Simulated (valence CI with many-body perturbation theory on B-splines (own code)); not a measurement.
Results of a calculation; reference values are marked as such.
Db LXXII: what each term of the Hamiltonian does

Method: relativistic CI+MBPT: six valence electrons over a frozen Dirac-Fock core [Ar] 3d10, a basis of 9 s, 9 p, 8 d, 6 f, 3 g, 1 h functions for each j, with the one-electron correlation potential Σ1 (screened to all orders), the two-electron term Σ2, the three-electron term Σ3, Breit, model QED; selected single and double excitations, second order for the rest, scaled by the run's own slope (own B-spline code, finite nucleus).

The last digits are not significant, and no measured levels were compared; by estimate large intervals hold to a few tenths of a per cent, small ones and those within an open d or f shell to about a per cent. Among the levels kept, up to 690 cm⁻¹ of a level comes from second order outside the variational space, and about a tenth of that is noise between levels of different J, which matters for small intervals.

Each rung adds one term. CI alone is the Dirac-Coulomb CI over the frozen core; QED comes last and gives the full result, which names the levels. Energies are above (4s^2 4p1/2^2 4p3/2^2) J=2 on the same rung, in Ry.

Levels are named by their leading jj configuration (3d3/2^4 stands for four electrons in 3d with j = 3/2), which in mixed levels can hold well under half, so a name can repeat and another be missing.

| Level | CI alone | Σ1 | Σ2 | Σ3 | Breit | QED | Full |
| --- | --- | --- | --- | --- | --- | --- | --- |
| (4s^2 4p1/2^2 4p3/2^2) J=0 | 1.076 | 0.0000 | -0.0109 | -0.0038 | +0.0159 | +0.0001 | 1.077 |
| (4s^2 4p1/2^2 4p3/2 4d3/2) J=2 | 20.053 | -0.0317 | -0.0276 | +0.0034 | -0.0226 | -0.1044 | 19.870 |
| (4s^2 4p1/2^2 4p3/2 4d3/2) J=0 | 20.407 | -0.0316 | -0.0288 | +0.0034 | -0.0030 | -0.1048 | 20.242 |
| (4s^2 4p1/2^2 4p3/2 4d3/2) J=1 | 20.548 | -0.0316 | -0.0370 | +0.0023 | -0.0201 | -0.1051 | 20.357 |
| (4s^2 4p1/2^2 4p3/2 4d3/2) J=3 | 20.581 | -0.0316 | -0.0303 | +0.0013 | -0.0365 | -0.1043 | 20.380 |
| (4s^2 4p1/2^2 4p3/2 4d5/2) J=4 | 29.329 | -0.0126 | -0.0295 | +0.0040 | -0.1787 | -0.0854 | 29.027 |
| (4s^2 4p1/2^2 4p3/2 4d5/2) J=2 | 29.939 | -0.0126 | -0.0572 | +0.0024 | -0.1675 | -0.0856 | 29.618 |
| (4s^2 4p1/2^2 4p3/2 4d5/2) J=3 | 31.171 | -0.0126 | -0.0998 | -0.0036 | -0.1737 | -0.0855 | 30.795 |
| (4s^2 4p1/2^2 4p3/2 4d5/2) J=1 | 31.630 | -0.0125 | -0.0838 | -0.0060 | -0.1531 | -0.0858 | 31.289 |
| (4s^2 4p1/2^2 4d3/2^2) J=2 | 40.511 | -0.0633 | -0.0584 | +0.0057 | -0.0462 | -0.2097 | 40.139 |
| (4s^2 4p1/2^2 4d3/2^2) J=0 | 41.656 | -0.0631 | -0.0693 | +0.0017 | -0.0231 | -0.2095 | 41.292 |
| (4s^2 4p1/2 4p3/2^3) J=1 | 47.450 | +0.0533 | +0.0535 | +0.0012 | -0.4957 | +0.0072 | 47.070 |
| (4s^2 4p1/2 4p3/2^3) J=2 | 47.916 | +0.0524 | +0.0481 | -0.0003 | -0.5048 | +0.0055 | 47.517 |
| (4s^2 4p1/2^2 4d3/2 4d5/2) J=3 | 50.174 | -0.0420 | -0.0798 | +0.0044 | -0.1990 | -0.1835 | 49.674 |
| (4s^2 4p1/2^2 4d3/2 4d5/2) J=4 | 50.394 | -0.0385 | -0.0653 | +0.0035 | -0.2189 | -0.1719 | 49.903 |
| (4s^2 4p1/2^2 4d3/2 4d5/2) J=2 | 50.701 | -0.0423 | -0.0926 | +0.0030 | -0.1943 | -0.1852 | 50.190 |
| (4s^2 4p1/2^2 4d3/2 4d5/2) J=1 | 51.046 | -0.0441 | -0.1063 | +0.0026 | -0.1711 | -0.1908 | 50.537 |
| (4s^2 4p1/2^2 4p3/2 4f5/2) J=3 | 52.168 | -0.0226 | -0.0846 | -0.0249 | -0.2338 | -0.1158 | 51.687 |
| (4s^2 4p1/2^2 4p3/2 4f5/2) J=2 | 52.599 | -0.0209 | -0.0839 | -0.0286 | -0.2334 | -0.1118 | 52.121 |

The middle columns are the shifts that each term adds.

(1) How does the ionisation energy move along the ladder, and which term matters most?

Answers

(1) CI alone 5453.4, + Σ1 5455.1, + Σ2 5456.0, + Σ3 5455.3, + Breit 5449.8, + QED 5448.7 eV. The largest step is Breit, -5.4 eV. NIST lists 5450 ± 60 eV (theoretical).

Cost: the run behind this took 11 min (wall time) on one thread of Intel Xeon at 2.3 GHz. The host was shared, so the time is rough.
